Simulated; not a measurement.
C₃H₁₀Ti⁻, that is TiHMe3 with one electron more. Total charge -1; doublet. Geometry PBE0-D4/def2-SVP, that of the neutral singlet; atoms count from 1.

```xyz
14

Ti    0.3213    0.3529   -0.0698
H     1.4835    1.5934   -0.2865
C    -1.5276    1.1189   -0.4662
H    -1.3695    2.2132   -0.5288
H    -2.2559    0.9040    0.3338
H    -1.9180    0.7554   -1.4320
C     0.4276   -0.2856    1.8671
H     1.4710   -0.1059    2.1884
H     0.1952   -1.3588    1.9721
H    -0.2528    0.3045    2.5048
C     0.7730   -1.1795   -1.3387
H     1.2484   -2.0143   -0.7959
H     1.5049   -0.7478   -2.0487
H    -0.1010   -1.5503   -1.8996
```

The highest occupied level of the charge -1 doublet lies above zero (up to 1.08 eV). By energy differences its removal costs 0.32 eV (vertical, to the charge 0 singlet, at PBE0-D4/def2-TZVPD); a positive level beside a positive removal energy at the same level points to self-interaction error.

**Question.** Estimate the Mulliken populations from the PBE0/def2-TZVPD orbitals of the program.

**Answer.** 
```json
{"atom": "Ti1", "charge (e)": "0.07", "spin (α − β)": "1.15", "d electrons": "2.46"}
{"atom": "H2", "charge (e)": "-0.08", "spin (α − β)": "-0.04", "d electrons": "–"}
{"atom": "C3", "charge (e)": "-0.86", "spin (α − β)": "-0.06", "d electrons": "–"}
{"atom": "H4", "charge (e)": "0.15", "spin (α − β)": "0.02", "d electrons": "–"}
{"atom": "H5", "charge (e)": "0.19", "spin (α − β)": "0.00", "d electrons": "–"}
{"atom": "H6", "charge (e)": "0.19", "spin (α − β)": "0.01", "d electrons": "–"}
{"atom": "C7", "charge (e)": "-0.96", "spin (α − β)": "-0.05", "d electrons": "–"}
{"atom": "H8", "charge (e)": "0.19", "spin (α − β)": "0.01", "d electrons": "–"}
{"atom": "H9", "charge (e)": "0.21", "spin (α − β)": "0.02", "d electrons": "–"}
{"atom": "H10", "charge (e)": "0.22", "spin (α − β)": "-0.01", "d electrons": "–"}
{"atom": "C11", "charge (e)": "-0.88", "spin (α − β)": "-0.06", "d electrons": "–"}
{"atom": "H12", "charge (e)": "0.19", "spin (α − β)": "0.01", "d electrons": "–"}
{"atom": "H13", "charge (e)": "0.18", "spin (α − β)": "0.00", "d electrons": "–"}
{"atom": "H14", "charge (e)": "0.18", "spin (α − β)": "0.01", "d electrons": "–"}
```
Mulliken values and Mayer orders depend strongly on the basis. With diffuse functions, as here, like atoms can get unlike values, and bond orders can come out too low or too high.

**Question.** Where does the spin sit?

**Answer.** Summed by element: Ti 1.15, H 0.02, C -0.17, of 1 unpaired in all. Largest on single atoms: Ti1 1.15, C3 -0.06, C11 -0.06.

**Question.** And the Mayer bond orders between bonded heavy atoms (over 0.3)?

**Answer.** Ti1–C3 0.74 (2.04 Å); Ti1–C7 0.79 (2.04 Å); Ti1–C11 0.75 (2.04 Å).
